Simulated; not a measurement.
Isoelectronic series with 78 electrons, all held in the configuration [Xe] 4f14 5d9 6s1, which need not be the ground one along the series. Method: scalar-relativistic Kohn-Sham, r2SCAN, spin-polarised, spherical densities, finite nucleus; open shells are filled with parallel spins first (spin-orbit coupling, left out, can overturn this in heavy ions); meta-GGA in the generalised Kohn-Sham scheme; Fermi nuclear charge, rms radius of each element as measured or else 0.836 A^(1/3) + 0.57 fm; computed with a radial shooting solver on a logarithmic mesh with Libxc functionals. Total energies (hartree) and mean radii <r> (bohr):

\begin{tabular}{lrrrrr}
ion & E (hartree) & 5d down & 6s up & 5d up & 5p down \\ \hline
Pt & -18411.7777 & 1.678 & 2.855 & 1.697 & 1.105 \\
Rn8+ & -23533.8815 & 1.022 & 1.590 & 1.028 & 0.8599 \\
Pu16+ & -29478.4957 & 0.7884 & 1.180 & 0.7913 & 0.7016 \\
No24+ & -36338.0336 & 0.6500 & 0.9462 & 0.6518 & 0.5930 \\
Ds32+ & -44241.9363 & 0.5554 & 0.7875 & 0.5567 & 0.5132 \\
Og40+ & -53387.7536 & 0.4857 & 0.6694 & 0.4867 & 0.4516 \\
\end{tabular}

Timing: 6 timed runs behind this took 0.17 to 0.2 s of wall time each (median 0.17 s), on one thread (processor not recorded).
